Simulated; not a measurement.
Values are calculated unless marked as measured or tabulated.
Neutral protactinium inside a hard spherical wall (all orbitals vanish at R), configuration held at [Rn] 5f2 6d1 7s2 and not refilled when levels cross. Code: a radial shooting solver on a logarithmic mesh with Libxc functionals. Model: scalar-relativistic Kohn-Sham, LDA (Slater exchange, VWN5 correlation), spin-polarised, spherical densities, finite nucleus; open shells are filled with parallel spins first (spin-orbit coupling, left out, can overturn this in heavy ions); Fermi nuclear charge, rms radius 5.6995 fm. Eigenvalues in eV for spin up, with the zero of energy where the potential of the charges vanishes at infinity; a dash marks a level that is unbound or too diffuse for the functional's potential to be trusted. A positive occupied level is held by the wall or, in an anion where self-interaction has pushed it up, behind a barrier. The pressure on the wall is -dE/dV.

R (bohr)  E (hartree)  kinetic (hartree)    e(6p)   e(7s)   e(5f)   e(6d)  e(7p, empty)  e(7d, empty)  pressure (GPa)
free      -27177.0616          31769.419  -22.961  -4.516  -2.925  -2.794        -1.326             -               0
15        -27177.0616          31769.420  -22.959  -4.515  -2.923  -2.792        -1.313         1.097        0.000161
10        -27177.0590          31769.445  -22.808  -4.393  -2.771  -2.658        -0.968         3.010          0.0621
8         -27177.0422          31769.563  -22.283  -3.908  -2.239  -2.179         0.033         5.913           0.701
7         -27177.0096          31769.751  -21.632  -3.189  -1.568  -1.548         1.359         8.969            2.46
5         -27176.6577          31771.361  -18.308   2.331   2.074   2.352        10.437        25.236            41.5
3.5       -27174.4411          31780.647   -8.393  27.046  13.289  16.539        44.985        73.588             722
2.5       -27163.7209          31820.018   23.285  111.77  42.370  62.532        147.88        198.18            9200
1.5       -27054.7081          32163.964   273.60  643.29  191.21  369.86        735.90        834.06          347000

Cost: 9 timed runs behind this needed 0.24 to 0.3 s of wall time each (median 0.27 s), on one thread (processor not recorded).
